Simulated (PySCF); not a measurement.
All values below come from TPSSh-D3(BJ)/def2-TZVP // PBE-D3(BJ)/def2-SVP run with PySCF 2.14.0. Isolated molecules, 0 K electronic values unless said otherwise. One relaxed conformer stands for a flexible species; it need not be the lowest. 

Reference species: [Zn(CH3)(NH2)] (neutral, multiplicity 1).

The charge on the central atom (meta-Löwdin) is 1.07 e, the HOMO–LUMO gap is 5.59 eV and the coordination number is 2.

Changed species: [Zn(CH3)(F)] (Y = F; the reference has Y = NH2).

Question: What does the change do to the charge on the central atom (meta-Löwdin), HOMO–LUMO gap and coordination number?

Answer: the charge on the central atom (meta-Löwdin) rises by 0.11 e, to 1.18 e; the HOMO–LUMO gap rises by 1.62 eV, to 7.21 eV; the coordination number stays at 2.
